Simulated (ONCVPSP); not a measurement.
# An odd input for ONCVPSP 4.0.1 (Zr)

Command:

```bash
oncvpsp.x < Zr.dat > Zr.out
```

Input:

```
# ATOM AND REFERENCE CONFIGURATION
# atsym  z   nc   nv     iexc    psfile
  Zr 40.00    6    3        4      upf
#
#   n    l    f
    1    0    2.00
    2    0    2.00
    2    1    6.00
    3    0    2.00
    3    1    6.00
    3    2   10.00
    4    0    2.00
    4    1    6.00
    4    2    2.00
#
# PSEUDOPOTENTIAL AND OPTIMIZATION
# lmax
    3
#
#   l,   rc,      ep,       ncon, nbas, qcut
    0    1.55    0.00    5    9    6.20
    1    1.90    0.00    5    9    6.70
    2    2.70    0.00    4    5    6.30
    3    2.35    0.14    3    7    5.10
#
# LOCAL POTENTIAL
# lloc, lpopt,  rc(5),   dvloc0
    4    4    1.10    0.00
#
# VANDERBILT-KLEINMAN-BYLANDER PROJECTORs
# l, nproj, debl
    0    2    0.30
    1    2    2.90
    2    2    1.10
    3    2    3.50
#
# MODEL CORE CHARGE
# icmod, fcfact, rcfact
    3    3.25    1.25
#
# LOG DERIVATIVE ANALYSIS
# epsh1, epsh2, depsh
   -4.00    5.00    0.02
#
# OUTPUT GRID
# rlmax, drl
    6.00    0.01
#
# TEST CONFIGURATIONS
# ncnf
    4
# nvcnf
#   n    l    f
    4
    4    0    2.00
    4    1    6.00
    4    2    2.00
    5    0    2.00
#
    4
    4    0    2.00
    4    1    6.00
    4    2    2.00
    5    0    1.00
#
    3
    4    0    2.00
    4    1    6.00
    4    2    1.00
#
    4
    4    0    2.00
    4    1    6.00
    4    2    2.50
    5    0    1.50
#
```

This is an input that runs to its end, with one change: nbas of l = 2 set to 5. The unchanged file is no sound one. Note: no bound ghost flagged; GHOST(+) flagged for f at 120.1 eV, s at 200.3 eV.

Q: How does the run end?

A: The program refuses the input: "test_data: must have ncon+3 <= nbas <= ncon+5, l= 2".

```
ONCVPSP  (Optimized Norm-Conservinng Vanderbilt PSeudopotential)
scalar-relativistic version 4.0.1

test_data: must have ncon+3 <= nbas <= ncon+5, l=   2
 for nproj=2
ERROR: test_data found   1 ERROR; stopping
```
